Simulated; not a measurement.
Results of a calculation; reference values are marked as such.
Species: the californium ion Cf69+. Configuration: [Ar] 3d10 4s1 (the NIST ground configuration).

Level of theory: non-relativistic Kohn-Sham, TPSS, spin-polarised, spherical densities, point nucleus; open shells are filled with parallel spins first (spin-orbit coupling, left out, can overturn this in heavy ions); meta-GGA in the generalised Kohn-Sham scheme; relativity is left out, which matters for an element this heavy (a radial shooting solver on a logarithmic mesh with Libxc functionals).

Energy parts (hartree):
total: -25477.8892
kinetic: 25476.2254
electron-nucleus: -54366.1253
Hartree: 3716.9208
exchange-correlation: -304.9101

Orbitals (lengths in bohr, moments of r in powers of bohr; <r^-3> diverges for s and p1/2; r(max) is where P^2 peaks):
| orbital | occ. | eigenvalue (hartree) | r(max) | <1/r> | <r^-3> | <r^4> |
|---|---|---|---|---|---|---|
| 1s up | 1 | -4378.400 | 0.01024 | 97.46 | - | 2.536e-07 |
| 1s down | 1 | -4378.344 | 0.01024 | 97.46 | - | 2.536e-07 |
| 2s up | 1 | -902.9185 | 0.05522 | 23.24 | - | 0.00003876 |
| 2s down | 1 | -902.8804 | 0.05522 | 23.24 | - | 0.00003875 |
| 2p up | 3 | -881.1346 | 0.04271 | 23.27 | 34450 | 0.00002390 |
| 2p down | 3 | -881.0943 | 0.04271 | 23.27 | 34450 | 0.00002390 |
| 3s up | 1 | -343.3785 | 0.1467 | 9.457 | - | 0.001094 |
| 3s down | 1 | -343.2943 | 0.1467 | 9.459 | - | 0.001092 |
| 3p up | 3 | -333.1409 | 0.1371 | 9.412 | 8357 | 0.0009319 |
| 3p down | 3 | -333.0621 | 0.1371 | 9.414 | 8360 | 0.0009304 |
| 3d up | 5 | -314.6613 | 0.1063 | 9.333 | 1531 | 0.0005714 |
| 3d down | 5 | -314.6016 | 0.1063 | 9.335 | 1531 | 0.0005705 |
| 4s up | 1 | -178.9870 | 0.2946 | 4.979 | - | 0.01271 |
| 4s down | 0 | -178.5699 | 0.2946 | 4.982 | - | 0.01268 |

The highest occupied level is 4s up at -4870.5 eV. The electron density at the nucleus is 6.798e+05 e/bohr^3. The spin density at the nucleus is 3077 e/bohr^3 (1s 8, 2s 3, 3s -2, 4s 3069).

The calculation behind this took 0.09 s (wall time) on one thread (processor not recorded).
